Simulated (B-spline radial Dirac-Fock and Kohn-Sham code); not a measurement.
**Elastic and transport cross sections of protactinium for electrons**

Method: relativistic (Dirac) partial waves in the static field of the Dirac-Fock atom with Furness-McCarthy exchange, without polarisation or absorption potentials. Computed with a radial B-spline solver. Below a few hundred eV the neglected polarisation potential matters, most of all at small angles. σ_tr1 and σ_tr2 weight the cross section with 1 − P₁ and 1 − P₂ of cos θ; "backward" is the share scattered beyond 90°.

| energy (eV) | σ (a₀²) | σ_tr1 (a₀²) | σ_tr2 (a₀²) | σ/σ_tr1 | backward (%) |
| --- | --- | --- | --- | --- | --- |
| 50 | 60.8 | 20.6 | 15.3 | 2.95 | 17 |
| 52.6 | 59.3 | 20.5 | 14.9 | 2.90 | 18 |
| 53.3 | 58.9 | 20.4 | 14.8 | 2.88 | 18 |
| 67.4 | ? | ? | ? | ? | ? |
| 73.5 | 48.3 | 19.5 | 15.8 | 2.47 | 21 |
| 100 | 37.7 | 16.7 | 17.3 | 2.26 | 21 |
| 107 | 35.6 | 15.7 | 17.1 | 2.26 | 20 |
| 111 | 34.6 | 15.2 | 16.9 | 2.28 | 20 |
| 118 | 32.9 | 14.2 | 16.5 | 2.31 | 19 |
| 125 | 31.6 | 13.3 | 16.0 | 2.37 | 18 |
| 131 | 30.5 | 12.6 | 15.5 | 2.43 | 17 |
| 160 | 27.4 | 9.67 | 13.1 | 2.83 | 13 |
| 200 | 25.7 | 7.31 | 10.8 | 3.52 | 8.3 |
| 241 | 25.1 | 6.07 | 9.35 | 4.12 | 6.7 |

**Question.** Fill in the row for 67.4 eV.

**Answer.** σ = 51.2 a₀², σ_tr1 = 19.9 a₀², σ_tr2 = 15.1 a₀², σ/σ_tr1 = 2.58, backward 20 %. The ratio σ/σ_tr1 is roughly the number of elastic collisions that randomise the direction.
